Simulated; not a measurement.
All-electron atom: Es4+ in [Rn] 5f9 (the NIST ground configuration). Calculated with a radial shooting solver on a logarithmic mesh with Libxc functionals: scalar-relativistic Kohn-Sham, HCTH/407, spin-polarised, spherical densities, finite nucleus; open shells are filled with parallel spins first (spin-orbit coupling, left out, can overturn this in heavy ions); Fermi nuclear charge, rms radius 5.85 fm (estimated from 0.836 A^(1/3) + 0.57 fm).

Normalised radial functions P(r) = r R(r), r in bohr:

r,6s down,6p down,5f up
0.00188,0.1220,0.0083,0.0000
0.002171,0.1294,0.0104,0.0000
0.002507,0.1363,0.0130,0.0000
0.002895,0.1423,0.0162,0.0000
0.003344,0.1469,0.0201,0.0000
0.003893,0.1499,0.0252,0.0000
0.004496,0.1502,0.0311,0.0000
0.005192,0.1473,0.0383,0.0000
0.005996,0.1405,0.0470,0.0000
0.006925,0.1291,0.0572,0.0001
0.008062,0.1110,0.0699,0.0001
0.00931,0.0876,0.0838,0.0002
0.01075,0.0578,0.0994,0.0003
0.01242,0.0214,0.1164,0.0005
0.01434,-0.0206,0.1342,0.0008
0.0167,-0.0693,0.1527,0.0014
0.01928,-0.1168,0.1684,0.0023
0.02227,-0.1612,0.1802,0.0038
0.02572,-0.1972,0.1853,0.0061
0.0297,-0.2183,0.1805,0.0097
0.03457,-0.2170,0.1610,0.0157
0.03993,-0.1872,0.1262,0.0245
0.04611,-0.1267,0.0741,0.0376
0.05326,-0.0377,0.0060,0.0566
0.06151,0.0707,-0.0727,0.0836
0.07103,0.1813,-0.1519,0.1204
0.08269,0.2736,-0.2201,0.1719
0.0955,0.3094,-0.2520,0.2334
0.1103,0.2726,-0.2357,0.3062
0.1274,0.1560,-0.1627,0.3858
0.1471,-0.0235,-0.0380,0.4641
0.1713,-0.2328,0.1242,0.5315
0.1978,-0.3835,0.2652,0.5641
0.2284,-0.4234,0.3457,0.5489
0.2638,-0.3160,0.3268,0.4717
0.3046,-0.0744,0.1956,0.3254
0.3546,0.2495,-0.0366,0.1005
0.4096,0.5082,-0.2797,-0.1610
0.473,0.6113,-0.4618,-0.4402
0.5463,0.4983,-0.5106,-0.7008
0.6309,0.1836,-0.3918,-0.9072
0.7345,-0.2701,-0.1071,-1.0380
0.8482,-0.6855,0.2427,-1.0696
0.9796,-0.9768,0.5815,-1.0198
1.131,-1.0899,0.8341,-0.9083
1.307,-1.0311,0.9574,-0.7598
1.509,-0.8509,0.9454,-0.5979
1.757,-0.6048,0.8147,-0.4332
2.029,-0.3824,0.6263,-0.2966
2.343,-0.2111,0.4292,-0.1881
2.706,-0.1017,0.2634,-0.1107
3.125,-0.0418,0.1418,-0.0593
3.638,-0.0132,0.0618,-0.0266
4.201,-0.0035,0.0233,-0.0107
4.852,-0.0007,0.0072,-0.0037

6s down: eigenvalue -101.43 eV, 5 radial nodes at r = 0.0134, 0.0561, 0.145, 0.316, 0.673 bohr, <r> = 1.25 bohr, 90 % of the charge inside 1.77 bohr. 6p down: eigenvalue -65.810 eV, 4 radial nodes at r = 0.0539, 0.153, 0.347, 0.769 bohr, <r> = 1.53 bohr, 90 % of the charge inside 2.19 bohr. 5f up: eigenvalue -52.885 eV, 1 radial node at r = 0.376 bohr, <r> = 1.04 bohr, 90 % of the charge inside 1.61 bohr.

Run time: the run behind this took 0.28 s on one thread (processor not recorded).
